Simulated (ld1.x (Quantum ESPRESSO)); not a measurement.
**americium: TM pseudisation with PBE, scalar-relativistic reference atom.**

Am (Z = 95), norm-conserving Troullier–Martins (Kleinman–Bylander form), made with ld1.x (Quantum ESPRESSO) 7.5 (PBE, scalar-relativistic). Core [Xe] 4f14 5d10, reference 5f7 6s2 6p6 6d0 7s1 7p0 (charge +1). Waves: 6p (bound): rc 1.80 bohr; 6d (bound, empty): rc 3.15 bohr; 5f (bound): rc 1.60 bohr; 6s (bound): rc 1.75 bohr. Local part: the s channel. Core correction: a·sin(br)/r model core, default radius (core density twice the valence density).

Occupied shells without a wave of their own: 7s. They enter only through the test configuration that unscreens the potential, and ld1.x also counts them in the model core charge.

All-electron outer shells of the reference configuration (PBE, scalar-relativistic, ld1.x):

| shell | level (eV) | outermost node (bohr) | outermost maximum (bohr) |
| --- | --- | --- | --- |
| 5p | -239.00 | 0.39 | 0.67 |
| 5d | -117.42 | 0.41 | 0.75 |
| 6s | -57.16 | 0.73 | 1.26 |
| 6p | -29.20 | 0.83 | 1.52 |
| 7s | -9.03 | 1.65 | 3.27 |
| 5f | -8.81 | 0.41 | 0.96 |
| 6d | -6.73 | 1.01 | 2.33 |
| 7p | -5.08 | 2.11 | 4.46 |

Calculated quality:

* Cutoffs needed: 110 Ry and 140 Ry (the cutoffs (Ry, on a coarse ladder) from which the occupation-weighted sum of valence levels, in a spherical-Bessel basis at the reference potential, stays within 10 and 1 mRy of its value at 400 Ry)
* Ghost test: no extra level below or beside the all-electron valence levels (p, d, f, s tested) (spherical-Bessel basis up to 400 Ry, 20 bohr box)
* Largest excitation error: -725 meV (all-electron minus pseudo) for 5f6 6s2 6p6 6d0 7s0 7p0, out of 7 test configurations

The potential misses its own reference levels by up to 0.3 eV. ld1.x takes every shell without a wave as core, so the model core holds the 7s electrons as well and exchange and correlation see them twice. This cancels in the reference configuration, but the file is broken for other ones, and its errors say nothing about a proper core correction.

Generation and tests took about 2.2 s on one core of a shared server CPU.
